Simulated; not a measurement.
System: SiH3S, charge 0, doublet. SiH3S (SMILES [SiH3][S], doublet).
B3LYP-D3(BJ)/def2-TZVP minimum from the program:
```xyz
5

Si     0.7639    -0.0041     0.6282
S     -0.8812    -0.0042    -0.7273
H      2.0365    -0.3542    -0.0418
H      0.8236     1.3977     1.1144
H      0.5434    -0.9192     1.7704
```
Charge 0, spin multiplicity 2.

Atomisation energy term by term, kcal/mol (programs: the program). UHF or UKS for unpaired electrons; spin-orbit terms are left out. Correlated methods leave the cores frozen. Rows without X2C or -DK are non-relativistic. CBS(X,Y): correlation extrapolated as X^-3, Hartree-Fock from the larger set. A bracket is a step between two methods taken in the basis named. 'core' is core correlation in cc-pwCVTZ (1s frozen past Ne), 'X2C' scalar relativity in cc-pVTZ-DK, both at CCSD(T). For partners of very few electrons the exact lower level stands in for a higher one.

```
term                                                basis  kcal/mol
-----------------------  --------------------------------  --------
Hartree-Fock                                  cc-pV(Q+d)Z    238.47
CCSD correlation             CBS(cc-pV(T+d)Z,cc-pV(Q+d)Z)     71.90
(T)                          CBS(cc-pV(T+d)Z,cc-pV(Q+d)Z)      3.22
CCSDT(Q) - CCSD(T)                            cc-pV(T+d)Z      0.14
core correlation                                cc-pwCVTZ     -0.05
scalar relativity                         X2C, cc-pVTZ-DK     -0.85
minus zero-point energy  B3LYP-D3(BJ)/def2-TZVP, harmonic    -15.64
sum: D0                                                       297.2
```

The step beyond CCSD(T) by other levels: CCSDT(Q) in cc-pV(D+d)Z 0.33 kcal/mol.
